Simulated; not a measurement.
The numbers below are computed, except where a source is named.
Problem. The mean radii <r> (bohr) of the occupied orbitals of an atom or ion are listed with their occupations. Code: a radial shooting solver on a logarithmic mesh with Libxc functionals. Model: scalar-relativistic Kohn-Sham, PBEsol, spin-polarised, spherical densities, finite nucleus; Fermi nuclear charge, rms radius of each element as measured or else 0.836 A^(1/3) + 0.57 fm.

| orbital | occ. | <r> |
|---|---|---|
| 1s down | 1 | 0.01411 |
| 1s up | 1 | 0.01411 |
| 2s up | 1 | 0.05924 |
| 2s down | 1 | 0.05924 |
| 2p up | 3 | 0.05486 |
| 2p down | 3 | 0.05486 |
| 3s up | 1 | 0.1524 |
| 3s down | 1 | 0.1523 |
| 3p up | 3 | 0.1560 |
| 3p down | 3 | 0.1558 |
| 3d up | 5 | 0.1416 |
| 3d down | 5 | 0.1414 |
| 4s up | 1 | 0.3220 |
| 4s down | 1 | 0.3224 |
| 4p up | 3 | 0.3416 |
| 4p down | 3 | 0.3421 |
| 4d up | 5 | 0.3472 |
| 4d down | 5 | 0.3480 |
| 4f up | 7 | 0.3295 |
| 4f down | 1 | 0.3306 |

Name the element and its charge. Open shells, if any, are filled with parallel spins first.

Solution. Z = 90, thorium, charge +36: Th36+ in [Kr] 4d10 4f8. The 1s radius gives Z: for a bare nucleus <r> = (2 gamma + 1)/(2Z) with gamma = sqrt(1 - (Z/c)^2), 0.01393 bohr for Z = 90, and screening makes it slightly larger (0.01411 here). The occupations add up to 54, and the charge is Z minus that.

The run behind this needed 0.19 s (wall time) on one thread (processor not recorded).
